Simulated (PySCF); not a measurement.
# What settings do to a single point of [Eu(NH2)4]−

The sound run of [Eu(NH2)4]− (singlet in the valence; each metal's 4f electrons, 6 of them, lie in its core potential, out of spins and levels) uses PySCF 2.14.0, RKS PBE0, Eu lcecp-1-SVP with ECP52, N def2-SVP, H def2-SVP; non-relativistic Hamiltonian with scalar-relativistic core potentials where named; density fitting; no spin-orbit coupling, grid (50, 194), threshold 1e-8 Eh and 55 cycles, at the relaxed geometry:

```xyz
13

Eu    0.0000    0.0000    0.0000
N     1.3733    1.3498    1.2435
H     2.2376    1.0296    1.6844
H     1.3327    2.3526    1.4266
N    -1.3733   -1.2435    1.3498
H    -1.3327   -1.4267    2.3527
H    -2.2376   -1.6843    1.0295
N     1.3733   -1.3498   -1.2435
H     1.3327   -2.3526   -1.4266
H     2.2376   -1.0296   -1.6844
N    -1.3733    1.2435   -1.3498
H    -2.2376    1.6843   -1.0295
H    -1.3327    1.4267   -2.3527
```

There Eu1 has a Mulliken charge of 0.65 e and the dipole about the centre of mass is 0.00 D. Each run below changes one thing and starts from free metal ions and neutral atoms unless it says otherwise; with 55 cycles, smearing, a level shift and second-order steps follow where DIIS fails, and their cycles count. Energy shifts count from the sound run. On f atoms grids over 110 angular points are at least (60, 302).

```json
{"change": "threshold 0.001", "outcome": "converged", "cycles": "5", "energy shift (eV)": "0.0000", "largest force component (eV/Å)": "0.00", "charge on Eu1 (e)": "0.65", "dipole about the centre of mass (D)": "0.00"}
```

(1) One further run converged with energy shift (eV) 14.03, largest force component (eV/Å) 30.42, charge on Eu1 (e) 0.39, dipole about the centre of mass (D) 2.81. Which change was it?
A. H4 put 1.1 Å from Eu1, limit 100 cycles
B. all coordinates × 1.12
C. start from the bare core Hamiltonian, limit 89 cycles

(2) And the other changes listed?

Unsound on purpose, so not properties of the compound: H4 put 1.1 Å from Eu1, limit 100 cycles.

Forces carry noise of the integration grid, about 0.01 to 0.03 eV/Å.

An lcecp potential fixes the number of 4f electrons, so in runs with it no electron can move into or out of that shell.

Answers

(1) A.

(2) 
```tsv
change	outcome	cycles	energy shift (eV)	largest force component (eV/Å)	charge on Eu1 (e)	dipole about the centre of mass (D)
start from the bare core Hamiltonian, limit 89 cycles	converged	12	0.0000	0.01	0.65	0.00
all coordinates × 1.12	converged	9	3.56	3.65	0.83	0.00
```

Cost: 6 timed runs behind this (inputs of 13 atoms) took 6.4 s to 2.8 min of wall time each (median 7.8 s), on 2 threads of Arm Neoverse V2. The hosts were shared, so the times are rough.
